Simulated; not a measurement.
Cm2+, 94 electrons, occupied as [Rn] 5f8 (the NIST ground configuration). Method: scalar-relativistic Kohn-Sham, Slater X-alpha with alpha = 0.733, spin-polarised, spherical densities, point nucleus; open shells are filled with parallel spins first (spin-orbit coupling, left out, can overturn this in heavy ions); computed with a radial shooting solver on a logarithmic mesh with Libxc functionals.

Unscreened Slater integrals over Kohn-Sham orbitals (eV). They are taken over the spin-up orbitals.

integral    value
F0(5f,5f)  20.097
F2(5f,5f)  9.8510
F4(5f,5f)  6.3840
F6(5f,5f)  4.6694
F0(5f,6p)  16.298
F2(5f,6p)  7.2734
G2(5f,6p)  4.9560
G4(5f,6p)  3.6203
F0(5f,6s)  18.843
G3(5f,6s)  6.0275
F0(6p,6p)  14.568
F2(6p,6p)  7.9516
F0(6p,6s)  15.995
G1(6p,6s)  9.8182
F0(6s,6s)  18.167

Derived for the open shells (J is the average intra-shell exchange parameter used in DFT+U). 5f: F4/F2 = 0.648, F6/F2 = 0.474, J = (286 F2 + 195 F4 + 250 F6)/6435 = 0.8127 eV.

The run behind this needed 0.36 s of wall time on one thread (processor not recorded).
